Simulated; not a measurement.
Reactions of BFH4OSn, SMILES `O[BH][SnH2][F]`.

Computed with an electronic-structure code on PBE0-D4/def2-TZVP structures; ΔE is electronic, products minus reactants. CCSD(T)/CBS adds triple-zeta CCSD(T) − MP2 to the extrapolated MP2 energy (def2 sets, frozen cores). This one scheme is used for every species. Functionals use def2-TZVPP. Elements past krypton have def2 core potentials. For Ga, I, Sn outer-core shells are correlated without core-valence functions, which leaves a few kJ/mol of doubt a bond. Scalar relativity is left out up to krypton. One conformer a species, not always the lowest. Close contacts that the SMILES don't draw, and that count in the energies: Ga···O 2.21 Å in `OB[NH][GaH2]`.

```csv
reaction,PBE0-D4 (kJ/mol)
`O[BH][SnH2][F]` + `N[SiH3]` → `OBN[SiH3]` + `[F][SnH3]`,-110
`O[BH][SnH2][F]` + `[NH2][GaH2]` → `OB[NH][GaH2]` + `[F][SnH3]`,-91
`O[BH][SnH2][F]` + H–F → `[F][SnH2][F]` + `BO`,-42
`O[BH][SnH2][F]` + `C=CCS` → `OBS` + `C=C[CH2][SnH2][F]`,-110
`O[BH][SnH2][F]` + HI → `[F][SnH2][I]` + `BO`,-101
`O[BH][SnH2][F]` + `OC=S` → `OBC=S` + `[OH][SnH2][F]`,-36
`O[BH][SnH2][F]` + `CCOC(F)(F)F` → `[F][SnH2][C](F)(F)F` + `CCOBO`,-86
`O[BH][SnH2][F]` + `[NH2][AlH2]` → `OB[NH][AlH2]` + `[F][SnH3]`,-94
`O[BH][SnH2][F]` + CH₃SH → `CSBO` + `[F][SnH3]`,-69
`O[BH][SnH2][F]` + `[SiH3]S` → `OBS[SiH3]` + `[F][SnH3]`,-64
```

Problem. Give the CCSD(T)/CBS values in the same order. (Best estimate.)

Solution. Computed: -110, -90, -49, -112, -109, -63, -92, -93, -64, -59 kJ/mol.

Largest T1 diagnostic: 0.018, for `OC=S`.

Wall-clock times of runs on species here (2 to 12 atoms): PBE0-D4/def2-TZVPP single point (26 runs), 0.15 to 4.6 s each on 2 to 4 threads, plus one NVIDIA H100 GPU for one of the runs; PBE0-D4/def2-TZVP vibrational analysis (25 runs), 1.2 s to 3.5 min each on 2 to 4 threads, plus one NVIDIA H100 GPU for 2 of the runs. They ran on various AMD EPYC, Arm Neoverse and Intel Xeon processors (where recorded). Some hosts and some GPUs were shared, and the program was a development build.
